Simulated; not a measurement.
C2H7Si, charge +1, singlet, at a GFN2-xTB geometry (a state made from the parent by changing its charge); B3LYP-D4/3-21G.

The input:
Input:
```yaml
crystal:
  periodic: [false, false, false]
  atoms:
    - {symbol: C, position_ang: [-1.62624337, 0.42156134, 0.24093398]}
    - {symbol: Si, position_ang: [-0.01517533, -0.46770443, -0.11314381]}
    - {symbol: C, position_ang: [1.64961158, 0.38961387, -0.04419203]}
    - {symbol: H, position_ang: [-1.75531671, 1.28942386, -0.40852102]}
    - {symbol: H, position_ang: [-2.49438178, -0.22638763, 0.09746173]}
    - {symbol: H, position_ang: [-1.66131237, 0.78933846, 1.26805999]}
    - {symbol: H, position_ang: [-0.05043763, -1.88106441, -0.45682353]}
    - {symbol: H, position_ang: [2.13026988, 0.40874414, -1.02434443]}
    - {symbol: H, position_ang: [2.33849013, -0.12300738, 0.63050550]}
    - {symbol: H, position_ang: [1.56493392, 1.42376383, 0.29722346]}
basis:
  gaussian:
    orbitals: 3-21G.json
hamiltonian:
  xc: b3lyp
  dispersion: d4
total_charge: 1
```
The basis file holds 3-21G in the JSON format of the Basis Set Exchange.

What the program printed (banner, timings and long lists left out):

```
Functional definition: B3LYP
544 factors; integrals over basis functions are off by at most 1.0e-3 eV
mean field evaluation 1: about -9993.2932 eV, gradient 7.3e1 eV
mean field evaluation 2: about -9987.9365 eV, gradient 7.8e1 eV
mean field evaluation 4: about -10005.2745 eV, gradient 1.3e0 eV
mean field evaluation 8: about -10005.2397 eV, gradient 4.2e-2 eV
mean field -10005.23966291 eV, -367.6857758170 hartree, gradient 2.9e-5 eV, S^2 0.000000; 0 other end points of the search recorded, 0 dependent functions left out
reference -10005.23987325 eV, -367.6857835468 hartree; 16, 16 occupied and 29, 29 virtual orbitals, 544 factors
Total energy: -10005.45136230 eV, -367.6935556261 hartree
```
